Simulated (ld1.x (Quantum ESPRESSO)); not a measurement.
**Logarithmic derivatives: zirconium, ultrasoft**

* Element: Zr (Z = 40)
* Generator: ld1.x (Quantum ESPRESSO) 7.5
* Type: ultrasoft
* Functional: revPBE
* Relativity: fully relativistic
* Frozen core: [Kr]
* Valence charge: 4
* Reference configuration: 4d1 5s0 5p0 (charge +3)
* Partial waves: 5s (bound, empty): rcut 2.05, rcutus 2.60 bohr; 5s channel at -0.1 Ry: rcut 2.05, rcutus 2.60 bohr; 5p (bound, empty): rcut 2.55, rcutus 3.40 bohr; 5p channel at 0.7 Ry: rcut 2.55, rcutus 3.40 bohr; 4d (bound): rcut 1.84, rcutus 1.94 bohr; 4d channel at 0.75 Ry: rcut 1.84, rcutus 1.94 bohr
* Local potential: all-electron potential smoothed inside 2.45 bohr (lloc = -1)
* Core correction: a·sin(br)/r model core inside 2.00 bohr
* Augmentation charge: built from norm-conserving waves at rcut, not smoothed further

Open shells are filled in proportion to 2j + 1 (rel_dist='average').

The phase is arctan(r·u′/u) with u = r·R(r), unwrapped; energies in Ry, scanned from -4 to 5 Ry. A pole is an energy at which the radial function vanishes at the test radius. The pseudo phase is shifted by a multiple of π to meet the all-electron one at the reference energy, and phase errors are pseudo minus all-electron; the curves can meet again beyond the range given. Levels narrower than the energy grid can be missing from the lists of poles.

Q: For each channel, where are the poles, and over which energies does the pseudopotential scatter like the atom?

A:

```csv
channel,radius (bohr),reference energy (Ry),"poles, all-electron","poles, pseudo",unbroken range about the reference energy with phases within 0.05 rad,phase error 1 Ry above the reference energy (rad)
s,3.69,-1.78,"-1.18, 3.14","-0.69, 3.27",not even at the reference energy,+0.120
p1/2,3.69,-1.41,"-0.50, 3.93","-0.04, 2.56, 4.98",not even at the reference energy,+0.126
p3/2,3.69,-1.39,"-0.43, 4.04","0.03, 2.45",not even at the reference energy,+0.128
d3/2,3.69,-2.08,"-2.00, 0.95","-2.14, -1.44, 2.02",not even at the reference energy,-2.880
d5/2,3.69,-2.06,"-1.98, 0.97","-1.42, 2.39",not even at the reference energy,-2.880
```

A Bessel basis up to 400 Ry misses an occupied level by 0.92 Ry, so cutoffs and ghosts were not judged. Its overlap operator is not positive definite in a basis up to 400 Ry (lowest eigenvalue d5/2 -0.02), so the file is unfit for use: the generalised eigenproblem breaks down once the basis is large enough, and its test numbers describe a broken file. The potential misses its own reference levels by up to 7.3 eV, so it is not fit for use.

Phases in the p1/2 channel:

| E (Ry) | all-electron | pseudo |
| --- | --- | --- |
| -4.00 | 1.392 | 1.400 |
| -3.76 | 1.380 | 1.392 |
| -3.52 | 1.366 | 1.381 |
| -3.28 | 1.349 | 1.369 |
| -3.04 | 1.327 | 1.355 |
| -2.80 | 1.299 | 1.336 |
| -2.56 | 1.259 | 1.312 |
| -2.32 | 1.197 | 1.280 |
| -2.08 | 1.086 | 1.232 |
| -1.84 | 0.836 | 1.157 |
| -1.60 | 0.088 | 1.015 |
| -1.36 | -0.930 | 0.668 |
| -1.12 | -1.302 | -0.269 |
| -0.88 | -1.452 | -1.062 |
| -0.64 | -1.535 | -1.342 |
| -0.40 | -1.592 | -1.468 |
| -0.16 | -1.637 | -1.543 |
| 0.08 | -1.681 | -1.597 |
| 0.32 | -1.727 | -1.641 |
| 0.56 | -1.785 | -1.684 |
| 0.80 | -1.870 | -1.731 |
| 1.04 | -2.021 | -1.789 |
| 1.28 | -2.376 | -1.874 |
| 1.52 | -3.295 | -2.021 |
| 1.76 | -4.072 | -2.358 |
| 2.00 | -4.353 | -3.242 |
| 2.24 | -4.479 | -4.082 |
| 2.48 | -4.550 | -4.478 |
| 2.72 | -4.596 | -7.375 |
| 2.96 | -4.630 | -7.608 |
| 3.20 | -4.656 | -7.683 |
| 3.44 | -4.677 | -7.727 |
| 3.68 | -4.695 | -7.759 |
| 3.92 | -4.712 | -7.783 |
| 4.16 | -4.727 | -7.803 |
| 4.40 | -4.742 | -7.820 |
| 4.64 | -4.758 | -7.835 |
| 4.88 | -4.774 | -7.849 |

Cost: the run behind this needed 3.3 s on one thread (processor not recorded).
